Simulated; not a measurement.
Molecule: C₂H₁₀O₂Si₂, net charge 0, singlet state. 
Geometry from a B3LYP-D3(BJ)/def2-TZVP optimisation:
```xyz
16

C     -1.5280    -1.3501    -0.6206
Si    -0.7512     0.1878     0.0717
C     -1.5494     0.7807     1.6450
O     -0.8685     1.3178    -1.1296
O      0.8315    -0.0915     0.4298
Si     2.2770    -0.5030    -0.2155
H     -2.5808    -1.1845    -0.8570
H     -1.0232    -1.6580    -1.5385
H     -1.4649    -2.1740     0.0931
H     -2.6086     0.9967     1.4916
H     -1.4663     0.0259     2.4298
H     -1.0676     1.6902     2.0118
H     -0.5665     2.2110    -0.9487
H      2.1143    -1.5671    -1.2355
H      2.9120     0.6755    -0.8514
H      3.1514    -0.9984     0.8702
```

Parts of the frozen-core correlation energy in aug-cc-pV(T+d)Z (hartree). Frozen orbitals: 14; correlated occupied orbitals by spin: 19 and 19; virtual: 491 and 491. Spin-orbit coupling is left out. Non-relativistic.

```
term                            value
-------------------------  ----------
reference (HF)             -809.46627
MP2 opposite-spin            -0.85294
MP2 same-spin                -0.24827
CCSD correlation             -1.15592
(T)                          -0.04332
T1 diagnostic                   0.011
largest doubles amplitude       0.006
```
